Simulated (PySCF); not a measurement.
BClF₂H₃N, neutral, multiplicity 1. Atoms are numbered in the order given.

```xyz
8

B     -0.2275     0.3185     0.0000
F     -0.8000     0.7863    -1.1563
F     -0.8000     0.7863     1.1563
Cl     0.0807    -1.5142     0.0000
N      1.3167     0.9610     0.0000
H      1.8291     0.6383     0.8332
H      1.2904     1.9926     0.0000
H      1.8291     0.6383    -0.8332
```

Geometry optimised at PBE-D3(BJ)/def2-SVP.

These are HF/def2-TZVP in PySCF values and carry that method's errors.

Atomic charges (e):

```
atom    IAO  Mulliken
----  -----  --------
B1     0.75         …
F2    -0.45     -0.38
F3    -0.45     -0.38
Cl4   -0.29         …
N5    -0.49     -0.47
H6     0.31         …
H7     0.30         …
H8     0.31         …
```

### Question
Complete the blanks. (Estimate from the structure and the level; the computed values follow.)

### Answer

- B1, Mulliken: 0.65
- Cl4, Mulliken: -0.32
- H6, Mulliken: 0.30
- H7, Mulliken: 0.30
- H8, Mulliken: 0.30

### Question
Give the Mayer and Wiberg (Löwdin basis) orders of the bonds. (The exact figures need the calculation; the answer reports its results.)

### Answer

```json
[
 {"bond": "B1–F2", "Mayer": "0.98", "Wiberg": "1.88"},
 {"bond": "B1–F3", "Mayer": "0.98", "Wiberg": "1.88"},
 {"bond": "B1–Cl4", "Mayer": "1.04", "Wiberg": "1.83"},
 {"bond": "B1–N5", "Mayer": "0.67", "Wiberg": "1.02"},
 {"bond": "N5–H6", "Mayer": "0.90", "Wiberg": "0.90"},
 {"bond": "N5–H7", "Mayer": "0.90", "Wiberg": "0.91"},
 {"bond": "N5–H8", "Mayer": "0.90", "Wiberg": "0.90"}
]
```
